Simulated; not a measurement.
The numbers below are computed, except where a source is named.
Problem. These are the eigenvalues of the occupied orbitals of an atom or ion with whole-number occupations (eV). Level of theory: Dirac Kohn-Sham, PBE, spin-unpolarised, spherical densities, finite nucleus; Fermi nuclear charge, rms radius of each element as measured or else 0.836 A^(1/3) + 0.57 fm (a radial shooting solver on a logarithmic mesh with Libxc functionals).

| orbital | eigenvalue |
|---|---|
| 1s1/2 | -157137.9 |
| 2s1/2 | -30841.75 |
| 2p1/2 | -29932.41 |
| 2p3/2 | -22740.81 |
| 3s1/2 | -8090.825 |
| 3p1/2 | -7659.276 |
| 3p3/2 | -5950.237 |
| 3d3/2 | -5273.249 |
| 3d5/2 | -4955.773 |
| 4s1/2 | -2216.315 |
| 4p1/2 | -2011.477 |
| 4p3/2 | -1539.459 |
| 4d3/2 | -1217.891 |
| 4d5/2 | -1136.215 |
| 4f5/2 | -712.6092 |
| 4f7/2 | -689.4023 |
| 5s1/2 | -537.1865 |
| 5p1/2 | -450.1005 |
| 5p3/2 | -323.6748 |
| 5d3/2 | -196.5113 |
| 5d5/2 | -178.0478 |
| 6s1/2 | -93.5119 |
| 6p1/2 | -66.3473 |
| 6p3/2 | -45.7332 |
| 5f5/2 | -35.7529 |
| 5f7/2 | -32.7623 |
| 7s1/2 | -19.4625 |
| 6d3/2 | -17.8694 |
| 6d5/2 | -16.5984 |

Which element is it, and in what charge state? The configuration may be excited. Open shells, if any, are shared by 2j + 1.

Solution. Z = 104, rutherfordium, charge +2: Rf2+ in [Rn] 5f14 6d1 7s1. The list shows which subshells hold electrons but not how many an open one holds; the 1s level, -5774.7 hartree, gives Z - s = 107.5 by -(Z - s)^2/2, which with screening and relativity narrows Z to a few neighbours, and the depths of the outer levels then fix element, charge and occupations together.

Time and hardware: the run behind this took 0.24 s of wall time on one thread (processor not recorded).
